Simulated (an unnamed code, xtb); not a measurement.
Two structures of AlClH3Si2−

Structure X: a singlet given by its coordinates. Structure Y: a singlet given by its coordinates. Both are isolated ions in the gas phase, relaxed with B3LYP-D3(BJ)/def2-SVPD.

X (Å):

```xyz
7

Al   -1.5327    0.3784   -0.8315
Cl   -2.4679   -1.0092    0.6364
Si    0.7302    1.3134   -0.4608
Si   -0.9936    2.7208   -0.2311
H    -2.0612   -0.0301   -2.2793
H     1.7166    1.2369    0.6947
H    -1.0679    3.5114    1.0663
```

Close contacts (Å): Al1–Cl2 2.23, Al1–Si3 2.48, Al1–Si4 2.48, Si3–Si4 2.24, Al1–H5 1.59, Si3–H6 1.52, Si4–H7 1.52.

Y (Å):

```json
{"atom": "Al", "x (Å)": "1.2722", "y (Å)": "-1.3951", "z (Å)": "-0.1928"}
{"atom": "Cl", "x (Å)": "2.5847", "y (Å)": "-3.2054", "z (Å)": "-0.1467"}
{"atom": "Si", "x (Å)": "-0.9132", "y (Å)": "0.6734", "z (Å)": "0.1988"}
{"atom": "Si", "x (Å)": "-0.7500", "y (Å)": "-1.3365", "z (Å)": "1.0957"}
{"atom": "H", "x (Å)": "-0.0318", "y (Å)": "1.4393", "z (Å)": "-0.7596"}
{"atom": "H", "x (Å)": "-2.0540", "y (Å)": "1.6352", "z (Å)": "0.4619"}
{"atom": "H", "x (Å)": "2.0340", "y (Å)": "-0.3912", "z (Å)": "-1.1875"}
```

Close contacts (Å): Al1–Cl2 2.24, Al1–Si4 2.40, Si3–Si4 2.21, Al1–H7 1.61, Si3–H5 1.51, Si3–H6 1.52.

Runs give these differences E(Y) − E(X): GFN2-xTB +0.111 eV; HF/STO-3G +0.091 eV (at GFN2-xTB geometries); r2SCAN-D4/def2-SVPD −0.324 eV (at GFN2-xTB geometries).

Task: Estimate E(Y) − E(X) at the level CCSD(T)/def2-SVPD + ΔMP2/def2-TZVPPD.

Result: Calculated at CCSD(T)/def2-SVPD + ΔMP2/def2-TZVPPD: E(Y) − E(X) = −0.272 eV, so structure Y lies lower.

Level by level:

| level | geometry | E(Y) − E(X) (eV) | departure from the last row (eV) | job, with rough time for the two |
| --- | --- | --- | --- | --- |
| GFN2-xTB | GFN2-xTB | +0.111 | +0.383 | optimisation |
| HF/STO-3G | GFN2-xTB | +0.091 | +0.362 | single point, 0.46 s |
| r2SCAN-D4/def2-SVPD | GFN2-xTB | −0.324 | −0.053 | single point, 4.4 s |
| B3LYP-D3(BJ)/def2-SVPD | B3LYP-D3(BJ)/def2-SVPD | −0.237 | +0.035 | optimisation, 2.2 min |
| HF/def2-SVPD | B3LYP-D3(BJ)/def2-SVPD | −0.329 | −0.057 | part of the CCSD(T) run |
| MP2/def2-SVPD | B3LYP-D3(BJ)/def2-SVPD | −0.280 | −0.008 | part of the CCSD(T) run |
| CCSD(T)/def2-SVPD | B3LYP-D3(BJ)/def2-SVPD | −0.248 | +0.023 | single point |
| CCSD(T)/def2-SVPD + ΔMP2/def2-TZVPPD | B3LYP-D3(BJ)/def2-SVPD | −0.272 |  | single point, 31 s |

GFN2-xTB, HF/STO-3G put the two in the other order. The largest departure from CCSD(T)/def2-SVPD + ΔMP2/def2-TZVPPD is that of GFN2-xTB, 0.383 eV. The last row adds to CCSD(T) the change of the MP2 difference between the two basis sets, here −0.023 eV.

With harmonic frequencies from B3LYP-D3(BJ)/def2-SVPD (ideal gas, rigid rotor, one conformer each, 298.15 K, 1 atm): on the last row, ΔE + ΔZPE = −0.242 eV. A mode under 50 cm⁻¹ makes harmonic enthalpies and free energies unreliable, so none is given.

The correlated steps freeze 20 core orbitals. Run with the unnamed code, xtb 6.7.1; the last row on 2 threads of Intel(R) Xeon(R) Platinum 8259CL CPU @ 2.50GHz (Skylake/Cascade Lake) on a shared host.
